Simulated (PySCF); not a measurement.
# Unknown compound

An unknown has the formula C6H11NSi2. Its calculated NMR data are:

¹H NMR (400 MHz, computed): δ 7.54 (m, 1H), 6.89 (m, 1H), 6.55 (m, 1H), 5.05 (d, 1H), 4.37 (m, 2H), 4.28 (d, 3H), 2.29 (m, 2H).

¹³C{¹H} NMR (computed): δ 164.0 (CH), 161.9 (CH), 149.2 (CH), 123.0 (C), 104.3 (CH), 21.6 (CH2).

- geometry from PBE0-D3(BJ)/def2-SVP
- σ from GIAO-PBE0/pcSseg-1
- code: PySCF 2.14.0 with density-fitted response routines
- rapidly exchanging positions averaged, relativity neglected, one conformer, no solvent model

Shifts are taken against calculated references (same method and geometry level): TMS for ¹H (σref 31.27) and ¹³C (σref 184.41).

Question: Which candidate is it?
A. N#C/C=C\C[SiH2]/C=C/[SiH3]
B. N[SiH2][SiH2]c1ccccc1
C. [SiH3]N([SiH3])c1ccccc1
D. [SiH3]N([SiH3])[C@@]12[C@@H]3[C@H]4[C@@H]3[C@@H]1[C@H]42
E. CC#CC#CCN([SiH3])[SiH3]

Answer: A. 

1. The formula gives 4 degrees of unsaturation (no ring in the answer).
2. 6 carbon signals for 6 carbons: no two carbons are equivalent.
3. Carbon types of the structure: 1 × C, 4 × CH, 1 × CH2, leaving 5 H on heteroatoms.
4. δC 164.0, 161.9, 149.2, 104.3: alkene CH; an sp2 carbon of a C=C bond.
5. δC 123.0: nitrile carbon; this is the usual window of a C≡N carbon, which has no attached hydrogen.
6. δH 7.54, 6.89, 6.55, 5.05: hydrogen on an alkene CH; a vinylic proton, deshielded by the sp2 carbon and the C=C anisotropy.
7. δH 4.28: hydrogen on a silicon bonded to C.
8. δH 2.29: hydrogen on an allylic sp3 CH2 bonded to Si; allylic position.

The others: [SiH3]N([SiH3])c1ccccc1 would give 4 carbon signals, not 6; [SiH3]N([SiH3])[C@@]12[C@@H]3[C@H]4[C@@H]3[C@@H]1[C@H]42 would give 4 carbon signals, not 6; N[SiH2][SiH2]c1ccccc1 would give 4 carbon signals, not 6; CC#CC#CCN([SiH3])[SiH3] would give 3 signals for carbon-bound and other non-exchanging H, not 7.

Shifts are as computed. Against solution values, carbons near 30 ppm lie about +2 ppm off and those near 130 ppm about +5 ppm. Of 1211 compounds with measured shifts, 218 miss one by over three times the rms of a fit or turn the order of signals round; such compounds aren't used in these exercises. Multiplicities follow the n + 1 count of equivalent neighbours, as no J values were calculated; m marks all less simple cases, F and P coupling included.

Cost: 5 timed runs behind this (PBE0/pcSseg-1 NMR shielding; inputs of 20 atoms) needed 44 to 56 s of wall time each (median 48 s), on one thread of Arm Neoverse V1 (where recorded). Some hosts were shared with other jobs.
